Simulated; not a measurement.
The numbers below are computed, except where a source is named.
Exchange energies: the exact (Fock) value of the Kohn-Sham orbitals and density-functional approximations, as 100 (|E| - |E exact|)/|E exact|, negative where the magnitude is too small. Species: Ti4+ [Ar]; Be3+ 1s1; Ac+ [Rn] 7s2. Code: a radial shooting solver on a logarithmic mesh with Libxc functionals. Model: non-relativistic Kohn-Sham, PBE, spin-polarised, spherical densities, point nucleus. Every spin shell is full or empty, so the densities are truly spherical. Functionals are evaluated on that one density, not self-consistently.

functional,Ti4+,Be3+,Ac+
exact (hartree),-39.6727,-1.24382,-408.185
LDA,-7.29,-14.18,-3.67
B88,-0.02,-0.78,+0.02
PBE,-0.56,-1.99,-0.37
revPBE,-0.21,-0.52,-0.30
PW91,-0.13,-1.69,+0.01
PW86,+0.32,-0.24,-0.46
OPTX,+0.22,-0.53,+1.97
AM05,-6.45,-10.97,-3.49
SOGGA,-3.29,-6.48,-1.77
B86b,+0.03,-1.04,-0.04
r2SCAN,0.00,+0.05,-0.24
MS2,-0.04,+0.07,-0.71
Tao-Mo,-0.30,+0.08,-0.87
TASK,-2.86,+0.05,-1.80

Cost: 3 timed runs behind this took 0.11 to 0.48 s of wall time each, on one thread (processor not recorded).
